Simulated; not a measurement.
Isolated molecules relaxed with PBE0-D4/def2-TZVP; ΔE leaves out vibrations. CCSD(T)/CBS adds triple-zeta CCSD(T) − MP2 to the extrapolated MP2 energy (def2 sets, frozen cores). This one scheme is used for every species. DFT in def2-TZVPP. B3LYP here is the variant with VWN-RPA as its local correlation; programs differ in this. One conformer a species, not always the lowest.

Reaction (ligand exchange at the Al–N bond): `C[NH][AlH][Cl]` + `N[SiH3]` → `[SiH3][NH][AlH][Cl]` + CH₃NH₂

```json
{"level": "BLYP-D4", "ΔE (kcal/mol)": "-1.4", "difference from CCSD(T)/CBS": "0.8"}
{"level": "PBE0-D4", "ΔE (kcal/mol)": "-1.9", "difference from CCSD(T)/CBS": "0.3"}
{"level": "B3LYP-D4", "ΔE (kcal/mol)": "-1.7", "difference from CCSD(T)/CBS": "0.5"}
{"level": "r2SCANh-D4", "ΔE (kcal/mol)": "-1.8", "difference from CCSD(T)/CBS": "0.4"}
{"level": "BHLYP-D4", "ΔE (kcal/mol)": "-2.3", "difference from CCSD(T)/CBS": "-0.1"}
{"level": "ωB97X-V", "ΔE (kcal/mol)": "-1.8", "difference from CCSD(T)/CBS": "0.4"}
{"level": "ωB97M-V", "ΔE (kcal/mol)": "-1.8", "difference from CCSD(T)/CBS": "0.4"}
{"level": "PBE", "ΔE (kcal/mol)": "-1.2", "difference from CCSD(T)/CBS": "1.0"}
{"level": "revPBE", "ΔE (kcal/mol)": "-1.4", "difference from CCSD(T)/CBS": "0.8"}
{"level": "PBE0", "ΔE (kcal/mol)": "-1.6", "difference from CCSD(T)/CBS": "0.6"}
{"level": "RPA@PBE/def2-TZVPP", "ΔE (kcal/mol)": "-2.5", "difference from CCSD(T)/CBS": "-0.3"}
{"level": "MP2/def2-SVP", "ΔE (kcal/mol)": "-2.4", "difference from CCSD(T)/CBS": "-0.2"}
{"level": "CCSD/def2-SVP", "ΔE (kcal/mol)": "-2.6", "difference from CCSD(T)/CBS": "-0.4"}
{"level": "HF/def2-QZVPP", "ΔE (kcal/mol)": "-2.4", "difference from CCSD(T)/CBS": "-0.2"}
{"level": "HF/CBS(def2)", "ΔE (kcal/mol)": "-2.4", "difference from CCSD(T)/CBS": "-0.2"}
{"level": "CCSD/CBS(def2)", "ΔE (kcal/mol)": "-2.2", "difference from CCSD(T)/CBS": "0.0"}
{"level": "CCSD(T)/CBS", "ΔE (kcal/mol)": "-2.2", "difference from CCSD(T)/CBS": "0"}
```

Problem. What do rigid-rotor, harmonic-oscillator terms from PBE0-D4/def2-TZVP frequencies (298.15 K, 1 bar) make of the CCSD(T)/CBS value? (Estimate.)

Solution. Computed: ΔZPE = +0.5 kcal/mol, ΔH = -1.8 kcal/mol, ΔS = 0 J/(mol·K), ΔG = -1.8 kcal/mol.

Largest T1 diagnostic among the species: 0.010.

Leaving LDA and LC-ωPBE aside and taking each functional with its dispersion term where it has one, the values spread over 0.9 kcal/mol, from BHLYP-D4 to BLYP-D4. LDA lies +0.7 kcal/mol from PBE without D4.

CCSD(T)/CBS has its own doubt, a few kJ/mol and more with outer-core shells, so smaller differences from it don't rank the levels.

Wall times of runs on species here (7 to 9 atoms): CCSD(T)/def2-SVP single point (4 runs), 0.3 to 5 s each on 2 to 4 threads; PBE0-D4/def2-TZVPP single point (4 runs), 0.6 to 6.5 s each on 2 to 4 threads; r2SCANh-D4/def2-TZVPP single point (4 runs), 1.2 to 11 s each on 2 to 4 threads; B97M-V/def2-TZVPP single point (4 runs), 2 to 22 s each on 2 to 4 threads; MP2/def2-QZVPP single point (3 runs), 4.9 to 37 s each on 2 threads; PBE0-D4/def2-TZVP vibrational analysis (4 runs), 15 s to 4.2 min each on 2 to 4 threads. They ran on Arm Neoverse V1 or Arm Neoverse V2 (where recorded). Some hosts were shared, and the program was a development build.
